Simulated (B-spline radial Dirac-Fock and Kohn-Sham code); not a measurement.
# Internal conversion coefficients of Ac at 20 keV

Z = 89 (actinium), transition energy 20 keV. Level of theory: a Dirac-Hartree-Slater potential of the neutral atom with a Latter tail (no hole, which puts coefficients of high multipoles low close above an edge), finite nucleus with surface currents; a B-spline atomic structure program. The K shell is not open to conversion at this energy. Subshells that would emit electrons below 1 keV are left out.

| subshell | electron energy (keV) | E3 | E5 | M2 | M3 | M4 |
| --- | --- | --- | --- | --- | --- | --- |
| L3 | 4.13 | 1.07e+06 | 2.16e+08 | 23200 | 1.41e+07 | 1.12e+09 |
| M1 | 15.00 | 4170 | 3.11e+06 | 10700 | 612000 | 2.19e+07 |
| M2 | 15.34 | 402000 | 8.90e+08 | 563 | 22300 | 699000 |
| M3 | 16.09 | 394000 | 7.25e+08 | 6700 | 4.70e+06 | 6.35e+08 |
| M4 | 16.63 | 64500 | 7.83e+09 | 122 | 50300 | 6.29e+06 |
| M5 | 16.78 | 109000 | 8.37e+09 | 6.20 | 124000 | 1.96e+08 |
| total |  | 2.40e+06 | 2.60e+10 | 47800 | 2.16e+07 | 2.32e+09 |

Q: For a pure M3 transition, what fraction of decays emits a photon?

A: 1/(1 + α) = 4.63e-08 with the total α = 2.16e+07; the total includes the outer subshells that are not listed.

Values without a named source are computed, but for edge energies of neutral atoms, which are taken from tables.
